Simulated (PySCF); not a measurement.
**Structure elucidation problem**

The spectra below were simulated for a compound C4H8N2Si2.

$^{1}$H NMR (400 MHz, computed): δ 7.02 (m, 1H), 5.36 (m, 1H), 5.30 (s, 1H), 5.29 (m, 1H), 2.37 (s, 3H), -0.13 (br s, 1H).

$^{13}$C{$^{1}$H} NMR (computed): δ 165.9, 148.2, 125.7, 26.8.

[PySCF: GFN2-xTB structure; shieldings: GIAO PBE0/pcSseg-1; one conformer; relativity neglected; fast rotation and ring inversion assumed for equivalent nuclei; no solvent model]

References, each an isolated molecule treated in the same way: TMS for $^{1}$H (σ = 31.72 ppm) and $^{13}$C (σ = 186.93 ppm).

**Question.** Choose the structure that fits.
A. C=N[C@H]1[SiH2][C@@H](C#N)[SiH2]1
B. C=N[SiH2][SiH2]/C=C\C#N
C. CC1=C[SiH2]N[Si@H]1C#N
D. N#C[C@@H]1C=C1N([SiH3])[SiH3]

**Answer.** C. 

The formula gives 4 degrees of unsaturation (1 ring in the answer). 4 carbon signals for 4 carbons: no two carbons are equivalent. Carbon types of the structure: 2 × C, 1 × CH, 1 × CH3, leaving 4 H on heteroatoms. δC 165.9: fully substituted alkene carbon. δC 148.2: alkene CH; the olefinic region. δC 125.7: nitrile carbon; C≡N carbons fall here, among the sp2 signals but without a proton. δC 26.8: allylic methyl carbon; a saturated carbon with 1 carbon neighbour and no heteroatom attached. δH 7.02: hydrogen on an alkene CH; olefinic region.

The others: C=N[SiH2][SiH2]/C=C\C#N would give 6 signals for carbon-bound and other non-exchanging H, not 5; N#C[C@@H]1C=C1N([SiH3])[SiH3] would give 3 signals for carbon-bound and other non-exchanging H, not 5; C=N[C@H]1[SiH2][C@@H](C#N)[SiH2]1 would give 6 signals for carbon-bound and other non-exchanging H, not 5.

OH/NH shifts are gas-phase values; hydrogen bonding in solution moves them, usually downfield. Shifts are as computed. Against solution values, carbons near 30 ppm lie about +3 ppm off and those near 130 ppm about +5 ppm. Of 1309 compounds with measured shifts, 239 miss one by over three times the rms of a fit or turn the order of signals round; such compounds aren't used in these exercises. Multiplicities follow the n + 1 count of equivalent neighbours, as no J values were calculated; m marks all less simple cases, F and P coupling included.

Time and hardware: 4 timed runs behind this (PBE0/pcSseg-1 NMR shielding; inputs of 16 atoms) needed 35 to 70 s of wall time each, on one thread of Arm Neoverse N1 or Arm Neoverse V1. The hosts were shared with other jobs, which can slow a run.
